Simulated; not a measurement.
Isomers of CH8B2Si, relaxed with PBE0-D4/def2-TZVP; electronic energies, one conformer each and not always the lowest. Functionals use def2-TZVPP; CBS adds triple-zeta CCSD(T) − MP2 to the MP2 limit of def2-TZVPP and def2-QZVPP.

Problem. Order them by energy at frozen-core CCSD(T)/CBS, lowest first. (Best estimate.)
A. `BC(B)[SiH3]`
B. `BB[SiH2]C`
C. `BBC[SiH3]`

Solution. A (0.0 kJ/mol), C (44.2 kJ/mol), B (66.2 kJ/mol).

Problem. How do PBE-D4, r2SCAN-D4, ωB97M-V, PBE0-D4 place them (kJ/mol, against `BC(B)[SiH3]`)? (An estimate is asked.)

Solution. The program gave:
| isomer | PBE-D4 | r2SCAN-D4 | ωB97M-V | PBE0-D4 |
| --- | --- | --- | --- | --- |
| `BB[SiH2]C` | 49.1 | 54.3 | 67.7 | 55.5 |
| `BBC[SiH3]` | 38.2 | 39.3 | 44.0 | 39.7 |

Wall times of runs on species here: CCSD(T)/def2-TZVPP single point (3 runs), 2.1 to 10 min each. They ran on 2 threads of AMD EPYC 9R45 or Arm Neoverse V1. Shared hosts; development build.
